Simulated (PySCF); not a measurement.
## Broadened absorption spectrum of cis-Ti(py)2F4

cis-Ti(py)2F4, C₁₀H₁₀F₄N₂Ti (singlet state).
Cartesian coordinates in Å at the PBE0-D3(BJ)/def2-SVP level; atoms count from 1:
```
atom  x, y, z in Å
Ti1   -1.6747   -0.0441   -1.6045
N2    -1.4373    0.1434    0.6881
C3    -1.2835    1.3412    1.2594
C4    -1.2164    1.5007    2.6394
C5    -1.3175    0.3733    3.4500
C6    -1.4821   -0.8715    2.8485
C7    -1.5357   -0.9423    1.4607
H8    -1.2216    2.1842    0.5673
H9    -1.0908    2.4978    3.0649
H10   -1.2719    0.4640    4.5381
H11   -1.5707   -1.7831    3.4421
H12   -1.6636   -1.8863    0.9263
F13   -1.5214   -0.2005   -3.3361
N14    0.6324   -0.1631   -1.4563
C15    1.2383   -1.3445   -1.3080
C16    2.6232   -1.4705   -1.2878
C17    3.4024   -0.3255   -1.4303
C18    2.7649    0.9021   -1.5891
C19    1.3746    0.9393   -1.5961
H20    0.5694   -2.2023   -1.2092
H21    3.0764   -2.4558   -1.1653
H22    4.4934   -0.3895   -1.4208
H23    3.3328    1.8265   -1.7084
H24    0.8137    1.8686   -1.7178
F25   -3.3980    0.0660   -1.3496
F26   -1.2927    1.7238   -1.5000
F27   -1.4961   -1.7976   -1.1851
```

The calculation used TDDFT CAM-B3LYP/def2-SVPD, vertical, gas phase, core orbitals frozen in the response in PySCF 2.14.0, density-fitted response routines.

Computed states:

```csv
state,E (eV),f
S1,5.44,0.0001
S2,5.50,0.090
S3,5.66,0.056
S4,5.91,0.0024
S5,6.21,0.0014
S6,6.27,0.020
S7,6.28,0.0001
S8,6.36,0.0085
S9,6.43,0.0028
S10,6.47,0.0050
S11,6.50,0.0003
S12,6.52,0.0001
S13,6.55,0.0000
S14,6.56,0.0002
S15,6.59,0.0001
```

Broadening: Gaussians 0.5 eV wide at half height, area fixed by f = 4.319×10⁻⁹ ∫ε dν̃. The width is an assumption, not a result. The curve ends short of the highest state used, and states not computed would add to its high-energy end.

(1) What does the envelope look like, and where are its maxima?

(2) On this curve, what absorbance would a 10⁻⁵ mol/L sample give at 248 nm over a 1 cm path?

(3) Coming from long wavelengths, where does ε first pass 100 L mol⁻¹ cm⁻¹?

## Answers

(1) 
```csv
λ (nm),ε (L mol⁻¹ cm⁻¹)
207.1,2040
208.2,2288
209.2,2577
210.3,2961
211.3,3363
212.4,3851
213.4,4325
214.4,4812
215.5,5346
216.5,5811
217.6,6281
218.6,6656
219.7,6993
220.7,7221
221.8,7376
222.8,7426
223.8,7389
224.9,7252
225.9,7044
227.0,6737
228.0,6395
229.1,5966
230.1,5539
231.1,5092
232.2,4587
233.2,4130
234.3,3639
235.3,3212
236.4,2771
237.4,2399
238.5,2028
239.5,1725
240.5,1455
241.6,1195
242.6,991
243.7,800
244.7,653
245.8,518
246.8,416
247.8,332
248.9,257
249.9,202
251.0,154
252.0,120
253.1,90
254.1,69
255.2,51
256.2,39
257.2,29
258.3,21
259.3,16
260.4,11
261.4,8
262.5,6
263.5,4
264.6,3
```

Maxima: 223 nm (5.56 eV), ε about 7400, made up of S2 (63%) and S3 (36%) (ε in L mol⁻¹ cm⁻¹; maxima over ε = 5, shares over 10%).

(2) 248 nm is 4.999 eV, where ε is about 320 L mol⁻¹ cm⁻¹, so A = ε c l ≈ 0.0032 (Beer–Lambert, with the gas-phase spectrum and the assumed width).

(3) At about 253 nm (4.91 eV), 0.53 eV below S1.

The run took 9.5 min wall, 20 min CPU (grids of density and orbitals included) on 2 threads, Intel Xeon Platinum 8259CL at 2.50 GHz (x86_64), shared host, and the process peaked at 4.5 GiB of memory.
